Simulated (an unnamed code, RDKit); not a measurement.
Molecule: C₄H₆N₂Si (charge 0, singlet). SMILES: [SiH3]c1cnccn1

Atoms: Si1, C2, C3, N4, C5, C6, N7, H8, H9, H10, H11, H12, H13. Bonds: Si1-C2, Si1-H8, Si1-H9, Si1-H10, C2-C3, C2-N7, C3-N4, C3-H11, N4-C5, C5-C6, C5-H12, C6-N7, C6-H13.

Optimised bond lengths (Å) and angles (degrees) at several levels: MMFF94 with RDKit; UFF with RDKit; SVWN5/def2-TZVP with the unnamed code; PBE/def2-TZVP with the unnamed code; r2SCAN/def2-TZVP with the unnamed code; PBE0/def2-TZVP with the unnamed code; wB97X-V/def2-TZVP with the unnamed code.

```json
[
 {"coordinate": "Si1-C2", "MMFF94": "1.851", "UFF": "1.843", "SVWN5/def2-TZVP": "1.872", "PBE/def2-TZVP": "1.896", "r2SCAN/def2-TZVP": "1.884", "PBE0/def2-TZVP": "1.885", "wB97X-V/def2-TZVP": "1.887"},
 {"coordinate": "Si1-H8", "MMFF94": "1.488", "UFF": "1.470", "SVWN5/def2-TZVP": "1.493", "PBE/def2-TZVP": "1.493", "r2SCAN/def2-TZVP": "1.483", "PBE0/def2-TZVP": "1.484", "wB97X-V/def2-TZVP": "1.482"},
 {"coordinate": "Si1-H9", "MMFF94": "1.489", "UFF": "1.471", "SVWN5/def2-TZVP": "1.496", "PBE/def2-TZVP": "1.496", "r2SCAN/def2-TZVP": "1.486", "PBE0/def2-TZVP": "1.487", "wB97X-V/def2-TZVP": "1.485"},
 {"coordinate": "C2-C3", "MMFF94": "1.392", "UFF": "1.399", "SVWN5/def2-TZVP": "1.393", "PBE/def2-TZVP": "1.405", "r2SCAN/def2-TZVP": "1.398", "PBE0/def2-TZVP": "1.394", "wB97X-V/def2-TZVP": "1.395"},
 {"coordinate": "C2-N7", "MMFF94": "1.363", "UFF": "1.359", "SVWN5/def2-TZVP": "1.338", "PBE/def2-TZVP": "1.354", "r2SCAN/def2-TZVP": "1.348", "PBE0/def2-TZVP": "1.341", "wB97X-V/def2-TZVP": "1.345"},
 {"coordinate": "C3-N4", "MMFF94": "1.355", "UFF": "1.359", "SVWN5/def2-TZVP": "1.327", "PBE/def2-TZVP": "1.341", "r2SCAN/def2-TZVP": "1.334", "PBE0/def2-TZVP": "1.329", "wB97X-V/def2-TZVP": "1.333"},
 {"coordinate": "C3-H11", "MMFF94": "1.086", "UFF": "1.082", "SVWN5/def2-TZVP": "1.099", "PBE/def2-TZVP": "1.095", "r2SCAN/def2-TZVP": "1.088", "PBE0/def2-TZVP": "1.087", "wB97X-V/def2-TZVP": "1.088"},
 {"coordinate": "N4-C5", "MMFF94": "1.351", "UFF": "1.359", "SVWN5/def2-TZVP": "1.325", "PBE/def2-TZVP": "1.338", "r2SCAN/def2-TZVP": "1.331", "PBE0/def2-TZVP": "1.325", "wB97X-V/def2-TZVP": "1.327"},
 {"coordinate": "C2-Si1-H8", "MMFF94": "111.7", "UFF": "109.3", "SVWN5/def2-TZVP": "109.5", "PBE/def2-TZVP": "109.7", "r2SCAN/def2-TZVP": "109.6", "PBE0/def2-TZVP": "109.7", "wB97X-V/def2-TZVP": "109.6"},
 {"coordinate": "C2-Si1-H9", "MMFF94": "109.6", "UFF": "110.0", "SVWN5/def2-TZVP": "108.8", "PBE/def2-TZVP": "109.0", "r2SCAN/def2-TZVP": "108.9", "PBE0/def2-TZVP": "108.8", "wB97X-V/def2-TZVP": "108.7"},
 {"coordinate": "H8-Si1-H9", "MMFF94": "107.2", "UFF": "109.4", "SVWN5/def2-TZVP": "109.8", "PBE/def2-TZVP": "109.6", "r2SCAN/def2-TZVP": "109.7", "PBE0/def2-TZVP": "109.6", "wB97X-V/def2-TZVP": "109.7"},
 {"coordinate": "H8-Si1-H10", "MMFF94": "109.1", "UFF": "109.4", "SVWN5/def2-TZVP": "109.4", "PBE/def2-TZVP": "109.3", "r2SCAN/def2-TZVP": "109.3", "PBE0/def2-TZVP": "109.4", "wB97X-V/def2-TZVP": "109.6"},
 {"coordinate": "Si1-C2-C3", "MMFF94": "121.9", "UFF": "121.0", "SVWN5/def2-TZVP": "123.4", "PBE/def2-TZVP": "123.7", "r2SCAN/def2-TZVP": "123.8", "PBE0/def2-TZVP": "123.6", "wB97X-V/def2-TZVP": "123.8"}
]
```
